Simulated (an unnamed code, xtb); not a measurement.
C2H4AlBeF: which of two structures lies lower

We compare I, a singlet given by its coordinates, with II, a singlet given by its coordinates. Both are isolated molecules in the gas phase, relaxed with PBE-D3(BJ)/def2-SVP.

I (Å):

```xyz
9

C    -0.2345   -0.0309   -0.9266
C     0.6406   -0.9080   -1.0561
Al   -1.4397    1.3659   -0.0629
Be    0.5155   -0.2620    0.8504
F    -0.4428    0.8271    1.4561
H     1.3759   -1.6763   -1.2783
H     1.4565   -0.9923    1.4852
H    -1.0068    2.8511   -0.4396
H    -2.9341    0.8457    0.1141
```

Close contacts (Å): C1–C2 1.25, C1–Al3 2.04, C1–Be4 1.94, C2–Be4 2.02, Al3–F5 1.90, Be4–F5 1.57, C2–H6 1.09, Al3–H8 1.59, Al3–H9 1.59, Be4–H7 1.35.

II (Å):

```yaml
atoms:
  - { symbol: C, position_ang: [-0.8409, -1.0019, 0.9678] }
  - { symbol: C, position_ang: [-0.9389, -2.1821, 0.2699] }
  - { symbol: Al, position_ang: [-0.1139, -1.8644, -1.4289] }
  - { symbol: Be, position_ang: [-0.0723, 0.4123, 0.2634] }
  - { symbol: F, position_ang: [0.3866, -0.1662, -1.2782] }
  - { symbol: H, position_ang: [-1.2745, -1.0017, 1.9934] }
  - { symbol: H, position_ang: [-1.4163, -3.0914, 0.6828] }
  - { symbol: H, position_ang: [0.2858, -2.4654, -2.8425] }
  - { symbol: H, position_ang: [0.2599, 1.7071, 0.4978] }
```

Close contacts (Å): C1–C2 1.37, C1–Be4 1.76, C2–Al3 1.92, Al3–F5 1.78, Be4–F5 1.71, C1–H6 1.11, C2–H7 1.11, Al3–H8 1.59, Be4–H9 1.36.

**Question.** Which of the two would you expect CCSD(T)/def2-SVP + ΔMP2/def2-TZVPP electronic energies to favour?

**Answer.** Structure II; the calculation gives E(II) − E(I) = −3.0 kcal/mol.

The same difference at several levels:

```json
{"level": "GFN2-xTB", "geometry": "GFN2-xTB", "E(II) − E(I) (kcal/mol)": "+10.9", "departure from the last row (kcal/mol)": "+14.0", "job, with rough time for the two": "optimisation"}
{"level": "HF/STO-3G", "geometry": "GFN2-xTB", "E(II) − E(I) (kcal/mol)": "−6.8", "departure from the last row (kcal/mol)": "−3.8", "job, with rough time for the two": "single point, 0.4 s"}
{"level": "r2SCAN-D4/def2-SVP", "geometry": "GFN2-xTB", "E(II) − E(I) (kcal/mol)": "−7.4", "departure from the last row (kcal/mol)": "−4.4", "job, with rough time for the two": "single point, 5.4 s"}
{"level": "PBE-D3(BJ)/def2-SVP", "geometry": "PBE-D3(BJ)/def2-SVP", "E(II) − E(I) (kcal/mol)": "−8.9", "departure from the last row (kcal/mol)": "−5.8", "job, with rough time for the two": "optimisation, 39 s"}
{"level": "HF/def2-SVP", "geometry": "PBE-D3(BJ)/def2-SVP", "E(II) − E(I) (kcal/mol)": "−7.3", "departure from the last row (kcal/mol)": "−4.3", "job, with rough time for the two": "part of the CCSD(T) run"}
{"level": "MP2/def2-SVP", "geometry": "PBE-D3(BJ)/def2-SVP", "E(II) − E(I) (kcal/mol)": "−3.2", "departure from the last row (kcal/mol)": "−0.2", "job, with rough time for the two": "part of the CCSD(T) run"}
{"level": "CCSD(T)/def2-SVP", "geometry": "PBE-D3(BJ)/def2-SVP", "E(II) − E(I) (kcal/mol)": "−4.5", "departure from the last row (kcal/mol)": "−1.4", "job, with rough time for the two": "single point"}
{"level": "CCSD(T)/def2-SVP + ΔMP2/def2-TZVPP", "geometry": "PBE-D3(BJ)/def2-SVP", "E(II) − E(I) (kcal/mol)": "−3.0", "departure from the last row (kcal/mol)": "", "job, with rough time for the two": "single point, 28 s"}
```

GFN2-xTB puts the two in the other order. The largest departure from CCSD(T)/def2-SVP + ΔMP2/def2-TZVPP is that of GFN2-xTB, 14.0 kcal/mol. The last row adds to CCSD(T) the change of the MP2 difference between the two basis sets, here +1.4 kcal/mol.

With harmonic frequencies from PBE-D3(BJ)/def2-SVP (ideal gas, rigid rotor, one conformer each, 298.15 K, 1 atm): on the last row, ΔE + ΔZPE = −0.3, ΔH = −0.6, ΔG = −0.1 kcal/mol. In free energy the two are nearly level.

The correlated steps freeze 8 core orbitals; the last core shell of Be is correlated, in a basis made for valence electrons. Run with the unnamed code, xtb 6.7.1; the last row on 1 thread of Arm Neoverse V1 on a shared host.

Wall-clock times with 9 atoms in the input: unnamed code (12 runs), 0.2 to 91 s each. They ran on one thread of Arm Neoverse V1. The times give a sense of scale. The machines were shared with other jobs. The unnamed code was a development build.
